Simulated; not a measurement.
# Molecular dynamics of COS + H4Si

The input (input.yaml):

```yaml
crystal:
  periodic: [false, false, false]
  atoms:
    - { symbol: Si, position_ang: [-0.154896, -0.014006, -1.491047] }
    - { symbol: H, position_ang: [-0.646444, 0.522281, -2.801123] }
    - { symbol: H, position_ang: [-0.416477, -1.485946, -1.419363] }
    - { symbol: H, position_ang: [-0.88189, 0.677452, -0.375424] }
    - { symbol: H, position_ang: [1.313532, 0.248554, -1.361665] }
    - { symbol: O, position_ang: [0.781877, -0.923343, 1.711733] }
    - { symbol: C, position_ang: [0.318543, -0.083845, 2.401851] }
    - { symbol: S, position_ang: [-0.314245, 1.058953, 3.335037] }
basis:
  gaussian: { orbitals: "6-31G" }
hamiltonian:
  xc: r2scanh
  dispersion: d4
md:
  timestep: 0.5
  n_steps: 300
  ensemble: nvt_nose_hoover
  temperature: 300.0
  initial_velocities: maxwell_boltzmann
  seed: 489800
  nose_hoover: { tau: 300.0, chain_length: 1 }
```

Launched with:

```bash
$ dft run input.yaml --threads 1 --pin off --max-ram 2048MiB --backend cpu --events-out ev --progress --plain --runs-dir out
```

It starts from a relaxed structure.

Output, in part (step lines, the closing report, with atoms numbered from 0):

```
md step     0: t =     0.00 fs  T =   300.0 K  F+E_penalty+E_count = -21854.68809931 eV  E_kin = 0.232668 eV  conserved = -21854.45543131 eV  (23 SCF iters)
md step     1: t =     0.50 fs  T =   294.2 K  F+E_penalty+E_count = -21854.68354365 eV  E_kin = 0.228153 eV  conserved = -21854.45539080 eV  (28 SCF iters)
md step     2: t =     1.00 fs  T =   277.8 K  F+E_penalty+E_count = -21854.67072313 eV  E_kin = 0.215454 eV  conserved = -21854.45526912 eV  (28 SCF iters)
md step     3: t =     1.50 fs  T =   253.4 K  F+E_penalty+E_count = -21854.65158360 eV  E_kin = 0.196499 eV  conserved = -21854.45508507 eV  (28 SCF iters)
md step     4: t =     2.00 fs  T =   224.6 K  F+E_penalty+E_count = -21854.62905288 eV  E_kin = 0.174184 eV  conserved = -21854.45486954 eV  (24 SCF iters)
md step     5: t =     2.50 fs  T =   195.8 K  F+E_penalty+E_count = -21854.60655148 eV  E_kin = 0.151892 eV  conserved = -21854.45465990 eV  (24 SCF iters)
md step     6: t =     3.00 fs  T =   171.4 K  F+E_penalty+E_count = -21854.58739298 eV  E_kin = 0.132899 eV  conserved = -21854.45449557 eV  (23 SCF iters)
md step     7: t =     3.50 fs  T =   154.4 K  F+E_penalty+E_count = -21854.57417599 eV  E_kin = 0.119772 eV  conserved = -21854.45440636 eV  (23 SCF iters)
[... lines left out ...]
md step   297: t =   148.50 fs  T =   157.0 K  F+E_penalty+E_count = -21854.56299783 eV  E_kin = 0.121766 eV  conserved = -21854.45463228 eV  (24 SCF iters)
md step   298: t =   149.00 fs  T =   177.4 K  F+E_penalty+E_count = -21854.57889169 eV  E_kin = 0.137622 eV  conserved = -21854.45476529 eV  (24 SCF iters)
md step   299: t =   149.50 fs  T =   199.2 K  F+E_penalty+E_count = -21854.59580060 eV  E_kin = 0.154472 eV  conserved = -21854.45493172 eV  (23 SCF iters)
md step   300: t =   150.00 fs  T =   218.9 K  F+E_penalty+E_count = -21854.61117327 eV  E_kin = 0.169798 eV  conserved = -21854.45509786 eV  (24 SCF iters)
Total energy: -21854.61118305 eV, -803.1421473896 hartree
Atom 0 at    -0.067624    -0.189444    -1.676842 Å, force     0.715670    -0.754518    -0.411657 eV/Å
Atom 1 at    -0.541028     0.157950    -3.047919 Å, force     0.026870     0.126963    -0.116980 eV/Å
Atom 2 at    -0.532147    -1.579566    -1.373117 Å, force    -0.143465     0.055352     0.121434 eV/Å
Atom 3 at    -0.505376     0.790525    -0.700212 Å, force    -0.497060     0.562191     0.525137 eV/Å
Atom 4 at     1.437965    -0.215952    -1.592152 Å, force    -0.134052     0.045868    -0.193759 eV/Å
Atom 5 at     0.555836    -0.540530     1.469096 Å, force    -0.222738     0.293469     0.231813 eV/Å
Atom 6 at     0.184255     0.129335     2.374420 Å, force     0.573543    -0.843293    -0.708156 eV/Å
Atom 7 at    -0.243013     0.967185     3.652920 Å, force    -0.318768     0.513967     0.552168 eV/Å
Dipole moment:    -0.056350     0.078925     0.132741 e Å
```

The steps, from the saved trajectory:

```json
{"time (fs)": "0", "T (K)": "300", "potential energy less start (eV)": "0.000", "conserved less start (meV/atom)": "0.00"}
{"time (fs)": "5", "T (K)": "158", "potential energy less start (eV)": "0.111", "conserved less start (meV/atom)": "0.10"}
{"time (fs)": "10", "T (K)": "133", "potential energy less start (eV)": "0.130", "conserved less start (meV/atom)": "0.09"}
{"time (fs)": "15", "T (K)": "251", "potential energy less start (eV)": "0.038", "conserved less start (meV/atom)": "0.00"}
{"time (fs)": "20", "T (K)": "175", "potential energy less start (eV)": "0.098", "conserved less start (meV/atom)": "0.09"}
{"time (fs)": "25", "T (K)": "151", "potential energy less start (eV)": "0.117", "conserved less start (meV/atom)": "0.08"}
{"time (fs)": "30", "T (K)": "211", "potential energy less start (eV)": "0.069", "conserved less start (meV/atom)": "0.02"}
{"time (fs)": "35", "T (K)": "166", "potential energy less start (eV)": "0.105", "conserved less start (meV/atom)": "0.10"}
{"time (fs)": "40", "T (K)": "192", "potential energy less start (eV)": "0.086", "conserved less start (meV/atom)": "0.07"}
{"time (fs)": "45", "T (K)": "191", "potential energy less start (eV)": "0.086", "conserved less start (meV/atom)": "0.02"}
{"time (fs)": "50", "T (K)": "108", "potential energy less start (eV)": "0.151", "conserved less start (meV/atom)": "0.10"}
{"time (fs)": "55", "T (K)": "159", "potential energy less start (eV)": "0.112", "conserved less start (meV/atom)": "0.07"}
{"time (fs)": "60", "T (K)": "206", "potential energy less start (eV)": "0.075", "conserved less start (meV/atom)": "0.02"}
{"time (fs)": "65", "T (K)": "111", "potential energy less start (eV)": "0.150", "conserved less start (meV/atom)": "0.10"}
{"time (fs)": "70", "T (K)": "144", "potential energy less start (eV)": "0.124", "conserved less start (meV/atom)": "0.07"}
{"time (fs)": "75", "T (K)": "212", "potential energy less start (eV)": "0.071", "conserved less start (meV/atom)": "0.02"}
{"time (fs)": "80", "T (K)": "127", "potential energy less start (eV)": "0.139", "conserved less start (meV/atom)": "0.10"}
{"time (fs)": "85", "T (K)": "132", "potential energy less start (eV)": "0.135", "conserved less start (meV/atom)": "0.07"}
{"time (fs)": "90", "T (K)": "181", "potential energy less start (eV)": "0.097", "conserved less start (meV/atom)": "0.02"}
{"time (fs)": "95", "T (K)": "134", "potential energy less start (eV)": "0.134", "conserved less start (meV/atom)": "0.10"}
{"time (fs)": "100", "T (K)": "181", "potential energy less start (eV)": "0.098", "conserved less start (meV/atom)": "0.07"}
{"time (fs)": "105", "T (K)": "198", "potential energy less start (eV)": "0.086", "conserved less start (meV/atom)": "0.03"}
{"time (fs)": "110", "T (K)": "122", "potential energy less start (eV)": "0.146", "conserved less start (meV/atom)": "0.10"}
{"time (fs)": "115", "T (K)": "186", "potential energy less start (eV)": "0.097", "conserved less start (meV/atom)": "0.07"}
{"time (fs)": "120", "T (K)": "211", "potential energy less start (eV)": "0.078", "conserved less start (meV/atom)": "0.03"}
{"time (fs)": "125", "T (K)": "103", "potential energy less start (eV)": "0.163", "conserved less start (meV/atom)": "0.11"}
{"time (fs)": "130", "T (K)": "149", "potential energy less start (eV)": "0.127", "conserved less start (meV/atom)": "0.08"}
{"time (fs)": "135", "T (K)": "241", "potential energy less start (eV)": "0.057", "conserved less start (meV/atom)": "0.03"}
{"time (fs)": "140", "T (K)": "160", "potential energy less start (eV)": "0.121", "conserved less start (meV/atom)": "0.10"}
{"time (fs)": "145", "T (K)": "148", "potential energy less start (eV)": "0.131", "conserved less start (meV/atom)": "0.08"}
{"time (fs)": "150", "T (K)": "219", "potential energy less start (eV)": "0.077", "conserved less start (meV/atom)": "0.04"}
```

The run went to its last step. The conserved energy stayed within 0.14 meV per atom of its start (net change 0.042 meV per atom), so the integration is sound. The mean temperature of the second half is 45 % below the set value. A run of 0.15 ps of so small a system gives no equilibrium averages. Limits of this set-up: no polarisation functions.

The same pairs are bonded in the first frame and the last. Pairs count as bonded within 1.25 times the sum of covalent radii (0.12 Å more for H–H).

Last frame:

```xyz
8
Properties=species:S:1:pos:R:3
Si -0.068 -0.189 -1.677
H -0.541 0.158 -3.048
H -0.532 -1.580 -1.373
H -0.505 0.790 -0.700
H 1.438 -0.216 -1.592
O 0.556 -0.540 1.469
C 0.184 0.129 2.374
S -0.243 0.967 3.653
```

Time of the run: 30 min on 1 thread of Arm Neoverse N1, on a shared host, peak memory 0.13 GiB.
